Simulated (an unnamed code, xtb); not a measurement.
# Isomers of C3H9ClSi in order of energy

5 gas-phase structures of C3H9ClSi, from a drawn sample of its isomers (lower ones may exist). Each was relaxed with GFN2-xTB; where two conformers were screened, the lower at r2SCAN-D4/def2-SVP//GFN2-xTB is listed:

A. `[SiH3]CCCCl`, a singlet
B. `CC[C@@H]([SiH3])Cl`, a singlet
C. `C[C@@H]([SiH3])CCl`, a singlet
D. `CC(C)([SiH3])Cl`, a singlet
E. `C[C@@H](Cl)C[SiH3]`, a singlet

**Question.** Estimate their order in r2SCAN-D4/def2-SVP//GFN2-xTB energy at these geometries, lowest first.

**Answer.** Calculated order at r2SCAN-D4/def2-SVP//GFN2-xTB: E (0.0), D (1.0), A (2.8), B (3.3), C (3.5) kcal/mol. Less than 1 kcal/mol parts A and B; B and C, so the order within those pairs means little.

Energies above the lowest of each column, in kcal/mol; the last columns are at r2SCAN-D4/def2-SVP geometries:

```json
{"structure": "E", "GFN2-xTB": "0.7", "HF/STO-3G": "0.0", "r2SCAN-D4/def2-SVP//GFN2-xTB": "0.0", "r2SCAN-D4/def2-SVP": "0.0", "CCSD(T)/def2-SVP + ΔMP2/def2-TZVPP": "0.0"}
{"structure": "D", "GFN2-xTB": "0.0", "HF/STO-3G": "1.1", "r2SCAN-D4/def2-SVP//GFN2-xTB": "1.0", "r2SCAN-D4/def2-SVP": "1.1", "CCSD(T)/def2-SVP + ΔMP2/def2-TZVPP": "0.8"}
{"structure": "A", "GFN2-xTB": "4.7", "HF/STO-3G": "0.8", "r2SCAN-D4/def2-SVP//GFN2-xTB": "2.8", "r2SCAN-D4/def2-SVP": "3.0", "CCSD(T)/def2-SVP + ΔMP2/def2-TZVPP": "2.4"}
{"structure": "B", "GFN2-xTB": "2.8", "HF/STO-3G": "0.8", "r2SCAN-D4/def2-SVP//GFN2-xTB": "3.3", "r2SCAN-D4/def2-SVP": "3.3", "CCSD(T)/def2-SVP + ΔMP2/def2-TZVPP": "3.0"}
{"structure": "C", "GFN2-xTB": "4.0", "HF/STO-3G": "1.9", "r2SCAN-D4/def2-SVP//GFN2-xTB": "3.5", "r2SCAN-D4/def2-SVP": "3.6", "CCSD(T)/def2-SVP + ΔMP2/def2-TZVPP": "2.9"}
```

CCSD(T)/def2-SVP + ΔMP2/def2-TZVPP has D and E within 1 kcal/mol of each other at the bottom, and every level picks one of them. CCSD(T)/def2-SVP + ΔMP2/def2-TZVPP orders those it was run on as E (0.0), D (0.8), A (2.4), C (2.9), B (3.0) kcal/mol. Less than 1 kcal/mol parts E and D; A and C; C and B, so the order within those pairs means little. Flexible structures stand in one conformer each, not always the lowest. ΔMP2 is the change of the MP2 energy from the smaller to the larger basis.

Over these structures GFN2-xTB departs from r2SCAN-D4/def2-SVP//GFN2-xTB by 0.9 kcal/mol on average once a common shift is removed. The r2SCAN-D4/def2-SVP//GFN2-xTB energy: about 1.5 s on a shared host (unnamed code).

Hardware for the timed runs behind this: 2 threads of Intel Xeon 6975P-C (Granite Rapids). The machines were shared, and the unnamed code was a development build.
